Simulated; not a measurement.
Reaction (substitution at a C–O bond): `O[B-]1(Cl)OC=CC=[O+]1` + `OB(O)O` → `O[B-]1(O)OC=CC=[O+]1` + `OB(O)Cl`

Program: an electronic-structure code. Geometries: PBE0-D4/def2-TZVP. ΔE: electronic, gas phase. CBS: MP2 limit from def2 TZ/QZ plus the TZ coupled-cluster correction, frozen cores. This one scheme is used for every species. Functionals use def2-TZVPP. Each species was taken in one conformer, which may not be the lowest.

```json
{"level": "PBE0-D4", "ΔE (eV)": "0.34"}
{"level": "CCSD/CBS(def2)", "ΔE (eV)": "0.36"}
```

Question: What does CCSD(T)/CBS give? (Estimate.)

Answer: The calculation gave: +0.36 eV. The listed levels differ from it by -0.02, 0.00 eV.

Largest T1 diagnostic among the species: 0.017.

In def2-TZVPP, CCSD(T) changes the Hartree–Fock value by −0.05 eV (the triples alone add −0.01 eV) and MP2 changes it by −0.03 eV. From PBE to PBE0 (25 % exact exchange), in def2-TZVPP and without D4, ΔE moves by +0.04 eV.

CCSD(T)/CBS has its own doubt, a few kJ/mol and more with outer-core shells, so smaller differences from it don't rank the levels.

Wall times of runs on species here: PBE0-D4/def2-TZVP vibrational analysis (2 runs), 2.8 to 4 min each. They ran on 2 to 8 threads of AMD EPYC 7B13 (where recorded). Some shared hosts; development build.
